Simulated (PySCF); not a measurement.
Run record: EPR job, `C=N[CH]/C=C\CF` [radical].

Computed with UKS B3LYP, pcH-1 on C F H N, non-relativistic, mean-field spin-orbit, GIAO (PySCF 2.14.0). Geometry: GFN2-xTB. A driver script takes a list of jobs; this job's settings line and coordinates (Å) are shown.

Command:
```bash
OMP_NUM_THREADS=1 python probes_run.py task.json out
```

Input:
```
{"job": {"kind": "epr", "basis": "pcH-1"}, "charge": 0, "multiplicity": 2}
C      2.379907     0.449193    -0.540532
N      1.153338     0.435314    -0.180073
C      0.688528     0.292847     1.052758
C     -0.643606    -0.072847     1.319070
C     -1.596210    -0.364594     0.399097
C     -1.380892    -0.344039    -1.069868
F     -2.567462    -0.532885    -1.738017
H      2.607704     0.739843    -1.552832
H      3.205952     0.143022     0.100352
H      1.330965     0.526207     1.902930
H     -0.915838    -0.123564     2.364251
H     -2.595737    -0.619140     0.716565
H     -0.702773    -1.144741    -1.393385
H     -0.964554     0.614911    -1.402482
```

Question: What does the run print?

Answer: 
```
UKS, coarse grid
  cycle   1  E = -349.21874648  |g| = 3.92e-01
  cycle   2  E = -349.17584003  |g| = 5.53e-01
  cycle   3  E = -349.27556927  |g| = 6.68e-02
  cycle   4  E = -349.27697508  |g| = 4.24e-02
  cycle   5  E = -349.27781908  |g| = 1.43e-02
  cycle   6  E = -349.27796168  |g| = 5.42e-03
  cycle   7  E = -349.27801569  |g| = 2.29e-03
  cycle   8  E = -349.27802593  |g| = 1.50e-03
  cycle   9  E = -349.27802725  |g| = 3.50e-04
UKS, final grid
  cycle   1  E = -349.27798710  |g| = 5.30e-04
  cycle   2  E = -349.27798681  |g| = 9.39e-04
  cycle   3  E = -349.27798726  |g| = 5.71e-05
  cycle   4  E = -349.27798726  |g| = 3.95e-05
  cycle   5  E = -349.27798726  |g| = 2.56e-05
E = -349.27798726 Eh   <S^2> = 0.7840 (exact 0.7500)
g shifts (ppm)      1          2          3
  rmc          -140       -140       -140
  gc             30         11         24
  oz_so         -78        219        325
  total        -188         90        209
hyperfine (MHz)  atom isotope    a_iso     a_fc   dipolar eigenvalues
    0   13C      49.11      49.11    -35.23    -33.38     68.61
    1   14N      -0.33      -0.33    -13.98      3.52     10.45
    2   13C      53.66      53.66    -41.02    -39.54     80.56
    3   13C     -36.09     -36.09    -24.22      9.76     14.46
    4   13C      38.96      38.96    -36.62    -34.94     71.56
    5   13C     -15.36     -15.36     -1.00      0.12      0.87
    6   19F      -3.08      -3.08     -4.23     -0.99      5.22
    7    1H     -28.43     -28.43    -16.30     -1.62     17.92
    8    1H     -24.16     -24.16    -13.82     -1.78     15.60
    9    1H     -28.48     -28.48    -17.03     -1.63     18.66
   10    1H       9.75       9.75     -3.99     -1.81      5.81
   11    1H     -30.30     -30.30    -17.59     -0.43     18.02
   12    1H      45.46      45.46     -2.91     -0.24      3.15
   13    1H      56.71      56.71     -2.94     -0.04      2.98
```

rmc, gc and oz_so are the mass-correction, gauge-correction and orbital-Zeeman/spin–orbit parts of the g shift along its three principal axes; a_iso is the isotropic hyperfine coupling and a_fc its Fermi-contact part. The program numbers atoms from 0.

Question: How far is ⟨S²⟩ from the pure-spin value?

Answer: S = 0.5 gives S(S+1) = 0.75; the run has 0.7840, 0.0340 more.

Question: Get g_iso from the total shifts.

Answer: Their mean is 37 ppm; added to g_e = 2.002319 it gives 2.00236.

Summary of the converged run: ⟨S²⟩ 0.784; g_iso 2.0024.

One conformer (not necessarily the lowest) at the GFN2-xTB geometry, without solvent, vibrations or thermal averaging.

Question: Estimate the wall time. Hardware: one thread of an Arm Neoverse V1 (shared host). And the peak memory of the process?

Answer: About 49 s (density and orbital grids were written too), with 0.97 GiB resident at the peak, the Python interpreter and its libraries included.
Labels such as C1 count atoms from 1, the log's own numbers from 0.
